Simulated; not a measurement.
Two structures of CH$_{4}$BFO, singlet, reached by relaxing down either side of one saddle point (PBE0-D4/def2-TZVP). Energies are electronic, without zero-point energy. Basis: def2-TZVPP and def2-QZVPP; cores frozen in the correlated methods. Extrapolation: Hartree–Fock as exp(−7.88 √X), correlation as X^−2.97. First:

```
atom    x (Å)    y (Å)    z (Å)
  B1  -0.0680  -1.2977  -0.2578
  H2   0.8214  -1.2157  -1.0573
  O3  -0.5311  -0.2457   0.4289
  C4   0.0033   1.0506   0.2565
  H5   0.8138   1.0579  -0.4774
  F6  -0.6303  -2.4753  -0.0305
  H7  -0.7917   1.7192  -0.0782
  H8   0.3825   1.4067   1.2157
```

Second:

```tsv
atom	x (Å)	y (Å)	z (Å)
B1	-0.2148	-0.6467	0.7468
H2	0.6724	-0.5176	-2.1177
O3	-1.2673	-0.1600	0.1062
C4	-0.3070	0.8504	0.7382
H5	1.4115	-0.5839	-2.0323
F6	0.2899	-1.8173	1.0282
H7	0.1926	1.4612	-0.0081
H8	-0.7774	1.4139	1.5386
```

Which bonds change from the first to the second?

CH₄BFO ([CH3][O][BH][F]) → CH₂BFO ([F][B]1[CH2][O]1) + H₂; bonds formed: B1–C4, H2–H5; bonds broken: B1–H2, C4–H5.

Give the saddle point's structure and its height above each. (To be estimated.)

By the calculation: 3.350 eV above the first and 1.185 eV above the second (CCSD(T) at an estimated basis limit (MP2 extrapolated from triple and quadruple zeta, plus CCSD(T) − MP2 in triple zeta)).
```tsv
atom	x (Å)	y (Å)	z (Å)
B1	-0.0127	-0.7234	-0.0658
H2	0.4844	-0.8132	-1.3016
O3	-1.2486	-0.0655	-0.0715
C4	-0.2208	0.8034	0.3578
H5	0.8487	-0.0732	-0.7676
F6	0.3927	-1.7811	0.6605
H7	-0.0907	1.7001	-0.2462
H8	-0.1531	0.9526	1.4345
```

T1 diagnostic: at most 0.015.

Labels in which every atom is bracketed show which atoms are joined, not bond orders.

For scale, one of the runs: CCSD(T)/def2-TZVPP, 180 basis functions, launched by `dft run in.yaml --threads 2 --pin off --events-out ev --progress --plain --max-ram 4352MiB`. Hardware: 2 CPU threads of an Intel Xeon Platinum 8488C, shared host. Wall time 44 s; peak host memory 1.9 GiB.
